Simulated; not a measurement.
Species: Tc3+. Configuration: [Kr] 4d4 (the NIST ground configuration).

Calculated with a radial shooting solver on a logarithmic mesh with Libxc functionals: Dirac Kohn-Sham, PBEsol, spin-unpolarised, spherical densities, finite nucleus; open shells are shared between the two j in proportion to 2j + 1; Fermi nuclear charge, rms radius 4.4112 fm.

Energy parts (eV):
| part | energy |
|---|---|
| total | -116520.669 |
| kinetic | 121026.068 |
| electron-nucleus | -280415.455 |
| Hartree | 46279.130 |
| exchange-correlation | -3410.412 |

Orbitals (lengths in bohr, moments of r in powers of bohr):
[
 {"orbital": "1s1/2", "occ.": "2", "eigenvalue (eV)": "-20875.80", "<r^2>": "0.001588"},
 {"orbital": "2s1/2", "occ.": "2", "eigenvalue (eV)": "-3004.547", "<r^2>": "0.02634"},
 {"orbital": "2p1/2", "occ.": "2", "eigenvalue (eV)": "-2773.520", "<r^2>": "0.01984"},
 {"orbital": "2p3/2", "occ.": "4", "eigenvalue (eV)": "-2655.379", "<r^2>": "0.02120"},
 {"orbital": "3s1/2", "occ.": "2", "eigenvalue (eV)": "-548.5848", "<r^2>": "0.1978"},
 {"orbital": "3p1/2", "occ.": "2", "eigenvalue (eV)": "-459.8041", "<r^2>": "0.1950"},
 {"orbital": "3p3/2", "occ.": "4", "eigenvalue (eV)": "-440.0363", "<r^2>": "0.2051"},
 {"orbital": "3d3/2", "occ.": "4", "eigenvalue (eV)": "-282.8350", "<r^2>": "0.1892"},
 {"orbital": "3d5/2", "occ.": "6", "eigenvalue (eV)": "-279.0327", "<r^2>": "0.1924"},
 {"orbital": "4s1/2", "occ.": "2", "eigenvalue (eV)": "-103.5415", "<r^2>": "1.252"},
 {"orbital": "4p1/2", "occ.": "2", "eigenvalue (eV)": "-77.3704", "<r^2>": "1.480"},
 {"orbital": "4p3/2", "occ.": "4", "eigenvalue (eV)": "-74.3415", "<r^2>": "1.554"},
 {"orbital": "4d3/2", "occ.": "1.6", "eigenvalue (eV)": "-35.3365", "<r^2>": "2.677"},
 {"orbital": "4d5/2", "occ.": "2.4", "eigenvalue (eV)": "-34.9875", "<r^2>": "2.720"},
 {"orbital": "5s1/2", "occ.": "0", "eigenvalue (eV)": "-27.6118", "<r^2>": "7.593"},
 {"orbital": "5p1/2", "occ.": "0", "eigenvalue (eV)": "-21.4927", "<r^2>": "10.01"},
 {"orbital": "5p3/2", "occ.": "0", "eigenvalue (eV)": "-21.0409", "<r^2>": "10.40"}
]

The highest occupied level is 4d5/2 at -34.987 eV. For comparison, the ionisation energy in NIST's Atomic Spectra Database is 41 eV (theoretical). In exact Kohn-Sham theory the highest level is minus the ionisation energy, but local and semilocal functionals leave it too shallow, through self-interaction and a potential that decays too fast; potentials with the right tail come closer. The density falls to 0.001 e/bohr^3 at r = 3.26 bohr.

Beside tabulated values, note that spin-unpolarised runs miss the spin-polarisation part of the exchange energy of open shells.

Time and hardware: the run behind this took 0.1 s of wall time on one thread of Arm Neoverse V2. The host was shared, so the time is rough.
